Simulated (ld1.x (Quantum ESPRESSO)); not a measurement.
## neptunium (Np) RRKJ: all-electron and pseudo phase curves

```
Element                 : Np (Z = 93)
Generator               : ld1.x (Quantum ESPRESSO) 7.5
Type                    : norm-conserving RRKJ (Kleinman–Bylander form)
Functional              : PBE
Relativity              : scalar-relativistic
Frozen core             : [Xe] 4f14 5d10
Valence charge          : 15
Reference configuration : 5f4 6s2 6p6 6d1 7s2 7p0
Partial waves           : 6s (bound): rc 2.60 bohr; 6d (bound): rc 3.85 bohr; 5f (bound): rc 1.10 bohr; 6p (bound): rc 1.85 bohr
Local potential         : the p channel
Core correction         : none
rho0                    : 0.02
```

Occupied shells without a wave of their own: 7s. They enter only through the test configuration that unscreens the potential.

The phase is arctan(r·u′/u) with u = r·R(r), unwrapped; energies in Ry, scanned from -6 to 5 Ry. A pole is an energy at which the radial function vanishes at the test radius. The pseudo phase is shifted by a multiple of π to meet the all-electron one at the reference energy, and phase errors are pseudo minus all-electron; the curves can meet again beyond the range given. Levels narrower than the energy grid can be missing from the lists of poles. n/a: not evaluated, since a narrow level or a reset projector energy made the automatic matching unsafe.

```csv
channel,radius (bohr),reference energy (Ry),"poles, all-electron","poles, pseudo",unbroken range about the reference energy with phases within 0.05 rad,phase error 1 Ry above the reference energy (rad)
s,4.21,-3.67,"0.32, 3.83","0.26, 3.44",n/a,n/a
p,4.21,-1.76,"-1.75, 1.20","-1.75, 1.18, 4.84",below 2.4,-0.000
d,4.21,-0.17,"0.08, 2.68","0.08, 2.75",below 1.0,+0.018
f,4.21,-0.31,"-0.30, 1.82, 4.96","-0.30, 1.85",below 2.8,+0.019
```

Phases in the f channel:

```json
{"E (Ry)": "-6.00", "all-electron": "1.476", "pseudo": "1.476"}
{"E (Ry)": "-5.74", "all-electron": "1.474", "pseudo": "1.474"}
{"E (Ry)": "-5.48", "all-electron": "1.472", "pseudo": "1.472"}
{"E (Ry)": "-5.22", "all-electron": "1.469", "pseudo": "1.469"}
{"E (Ry)": "-4.96", "all-electron": "1.467", "pseudo": "1.467"}
{"E (Ry)": "-4.70", "all-electron": "1.464", "pseudo": "1.464"}
{"E (Ry)": "-4.44", "all-electron": "1.461", "pseudo": "1.461"}
{"E (Ry)": "-4.18", "all-electron": "1.458", "pseudo": "1.458"}
{"E (Ry)": "-3.92", "all-electron": "1.455", "pseudo": "1.455"}
{"E (Ry)": "-3.66", "all-electron": "1.451", "pseudo": "1.451"}
{"E (Ry)": "-3.40", "all-electron": "1.447", "pseudo": "1.447"}
{"E (Ry)": "-3.14", "all-electron": "1.442", "pseudo": "1.442"}
{"E (Ry)": "-2.88", "all-electron": "1.437", "pseudo": "1.437"}
{"E (Ry)": "-2.62", "all-electron": "1.431", "pseudo": "1.431"}
{"E (Ry)": "-2.36", "all-electron": "1.425", "pseudo": "1.425"}
{"E (Ry)": "-2.10", "all-electron": "1.417", "pseudo": "1.417"}
{"E (Ry)": "-1.84", "all-electron": "1.408", "pseudo": "1.408"}
{"E (Ry)": "-1.58", "all-electron": "1.397", "pseudo": "1.397"}
{"E (Ry)": "-1.32", "all-electron": "1.383", "pseudo": "1.383"}
{"E (Ry)": "-1.06", "all-electron": "1.366", "pseudo": "1.366"}
{"E (Ry)": "-0.80", "all-electron": "1.342", "pseudo": "1.342"}
{"E (Ry)": "-0.54", "all-electron": "1.299", "pseudo": "1.299"}
{"E (Ry)": "-0.28", "all-electron": "-1.697", "pseudo": "-1.697"}
{"E (Ry)": "-0.02", "all-electron": "-1.886", "pseudo": "-1.885"}
{"E (Ry)": "0.24", "all-electron": "-2.004", "pseudo": "-2.003"}
{"E (Ry)": "0.50", "all-electron": "-2.269", "pseudo": "-2.264"}
{"E (Ry)": "0.76", "all-electron": "-3.170", "pseudo": "-3.143"}
{"E (Ry)": "1.02", "all-electron": "-4.196", "pseudo": "-4.179"}
{"E (Ry)": "1.28", "all-electron": "-4.504", "pseudo": "-4.495"}
{"E (Ry)": "1.54", "all-electron": "-4.631", "pseudo": "-4.624"}
{"E (Ry)": "1.80", "all-electron": "-4.707", "pseudo": "-4.700"}
{"E (Ry)": "2.06", "all-electron": "-4.767", "pseudo": "-4.758"}
{"E (Ry)": "2.32", "all-electron": "-4.828", "pseudo": "-4.814"}
{"E (Ry)": "2.58", "all-electron": "-4.910", "pseudo": "-4.884"}
{"E (Ry)": "2.84", "all-electron": "-5.070", "pseudo": "-5.004"}
{"E (Ry)": "3.10", "all-electron": "-5.641", "pseudo": "-5.327"}
{"E (Ry)": "3.36", "all-electron": "-7.144", "pseudo": "-6.653"}
{"E (Ry)": "3.62", "all-electron": "-7.561", "pseudo": "-7.446"}
{"E (Ry)": "3.88", "all-electron": "-7.690", "pseudo": "-7.639"}
{"E (Ry)": "4.14", "all-electron": "-7.755", "pseudo": "-7.723"}
{"E (Ry)": "4.40", "all-electron": "-7.795", "pseudo": "-7.771"}
{"E (Ry)": "4.66", "all-electron": "-7.826", "pseudo": "-7.805"}
{"E (Ry)": "4.92", "all-electron": "-7.851", "pseudo": "-7.831"}
```

Run time: the run behind this took 2.1 s of wall time on one thread (processor not recorded).
